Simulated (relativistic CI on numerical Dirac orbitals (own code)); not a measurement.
## What each ingredient does to the levels of Np⁵⁺

Base calculation: Dirac-Coulomb-Breit CI, separate exchange-only KLI orbitals for each configuration, model QED (radiative potential, 1s self-energy scaled to tabulated hydrogen-like ionisation energies), valence Slater integrals scaled by 0.85, P86 correlation energy added to each configuration.

Configurations in the expansion (outside the closed core [Xe] 4f14 5d10): 5f2 6s2 6p6, 5f 6s2 6p6 6d, 5f2 6s2 6p5 6d, 5f 6s2 6p6 7s, 5f3 6s2 6p5, 5f 6s2 6p6 5g, 5f 6s2 6p6 7p, 5f2 6s2 6p5 6f, 5f 6s2 6p6 7d, 5f2 6s2 6p5 7s, 5f 6s2 6p6 8s, 5f 6s2 6p6 6f, 5f2 6s 6p6 6d, 6s2 6p6 6d 6f, 5f 6s2 6p6 8p, 5f2 6s2 6p5 6g, 5f2 6s2 6p5 7p, 6s2 6p6 6d 7p, 5f 6s2 6p6 7f, 5f3 6s 6p6, 5f 6s2 6p6 9s, 6s2 6p6 6d2, 6s2 6p5 6d3, 6s2 6p6 6d 7s, 6s2 6p5 6d2 7s, 6s2 6p6 6f2, 6s2 6p5 6d 6f2, 6s2 6p6 7s2, 6s2 6p5 6d 7s2, 6s2 6p6 5g2, 6s2 6p5 5g2 6d, 6s2 6p6 5g 7s, 6s2 6p5 5g 6d 7s, 6s2 6p6 6g2, 6s2 6p5 6d 6g2, 6s2 6p6 6f 7p, 6s2 6p5 6d 6f 7p, 6s2 6p6 6d 6g, 6s2 6p5 6d2 6g, 6s2 6p6 5g 6d, 6s2 6p5 5g 6d2. Double excitations out of closed p, d and f shells are left out; levels of such configurations are missing from the list, as are those of other unlisted configurations, and high levels can miss mixing partners. These lack a partner that the ground configuration has and come out too high: 5f2 6s2 6p5 6f, 5f2 6s2 6p5 7s, 5f2 6s 6p6 6d, 5f2 6s2 6p5 6g, 5f2 6s2 6p5 7p.

Variants: (1) no correlation estimate; (2) Slater integrals left unscaled; (3) QED terms removed; (4) only the first 3 configurations. Shifts of the energy above 5f2 6s2 6p6 3H_4, in cm⁻¹, for the lowest level and the first level of each name with at least 55 % of one term (blank where a level changes its place among those of its configuration and J or its character, or is not in the variant):

| Level | Base | Δ(1) | Δ(2) | Δ(3) | Δ(4) |
| --- | --- | --- | --- | --- | --- |
| 5f2 6s2 6p6 3H_4 | 0.0 | 0.0 | 0.0 | 0.0 | 0.0 |
| 5f2 6s2 6p6 3F_2 | 4903.8 | +4.0 | +454.6 | -2.4 | +1141.8 |
| 5f2 6s2 6p6 3H_5 | 7240.7 | -1.3 | -96.1 | -32.7 | +122.9 |
| 5f2 6s2 6p6 3F_3 | 10540.8 | +2.9 | +295.7 | -31.4 | +999.3 |
| 5f2 6s2 6p6 3H_6 | 13521.2 | -1.5 | +28.6 | -54.7 | +271.6 |
| 5f2 6s2 6p6 3P_0 | 19900.5 | +17.3 | +2078.2 | -6.1 | +3656.5 |
| 5f2 6s2 6p6 3P_1 | 23024.0 | +19.4 | +1791.1 | -25.9 | +3763.4 |
| 5f2 6s2 6p6 1I_6 | 25559.1 | +12.7 | +2239.5 | -41.4 | +1628.3 |
| 5f2 6s2 6p6 3P_2 | 28832.0 | +16.2 | +1613.2 | -57.5 | +3486.4 |
| 5f2 6s2 6p6 1S_0 | 52546.1 | -27.5 | +6303.6 | -52.4 | +2776.3 |
| 5f 6s2 6p6 6d 3H°_4 | 100322.3 | -3467.0 | -871.8 | -198.2 | -1039.3 |
| 5f 6s2 6p6 6d 3F°_2 | 100460.8 | -3474.3 | -867.5 | -198.4 | -588.4 |
| 5f3 6s2 6p5 5H_3 | 100885.1 | +1036.1 | -4123.5 | +304.1 |  |
| 5f 6s2 6p6 6d 3G°_3 | 103201.1 | -3481.1 | -445.6 | -198.8 | -6.7 |
| 5f3 6s2 6p5 5H_4 | 103478.6 | +1037.0 | -3798.4 | +299.3 |  |
| 5f 6s2 6p6 6d 3F°_3 | 108883.1 | -3478.2 | -768.1 | -227.2 | -627.0 |
| 5f 6s2 6p6 6d 3D°_1 | 109371.3 | -3468.7 | +209.2 | -199.3 | -250.3 |
| 5f 6s2 6p6 6d 3H°_5 | 110243.1 | -3463.7 | -660.0 | -225.5 | -1149.4 |
| 5f3 6s2 6p5 5F_1 | 110757.6 | +1040.3 | -2521.8 | +302.2 |  |
| 5f 6s2 6p6 6d 3G°_4 | 111065.3 | -3479.7 | -527.3 | -225.7 | -50.5 |
| 5f3 6s2 6p5 5F_2 | 112360.3 | +1040.5 | -2603.2 | +291.5 |  |
| 5f3 6s2 6p5 5K_7 | 113281.6 | +1041.6 | -2637.1 | +275.9 |  |

At this charge configurations can still be misplaced by up to about 7 % of their energy. Levels and lines within the n = 5 or 6 shells can be off by up to 10 % or somewhat more, and those that change n by about 2 %, since core polarisation is missing. Levels that differ in their count of f electrons can be misplaced by several ten thousand cm⁻¹, since the correlation energy of f electrons is missing or only estimated; rates across such gaps can be off by orders of magnitude.

Ionisation energy from the two ground configurations alone: base 65.71 eV; no correlation estimate 64.12 eV; Slater integrals left unscaled 65.86 eV; QED terms removed 65.67 eV. The NIST ASD value (theoretical) is 65 eV.

LS names give the leading component of a level, which can be under half, so a name can repeat, a term be missing and a line seem to break the LS rules.

Timing: 5 timed runs behind this needed 0.77 to 9.8 s of wall time each (median 9.7 s), on one thread of Intel Xeon 6975P-C (Granite Rapids). The hosts were shared with other jobs.
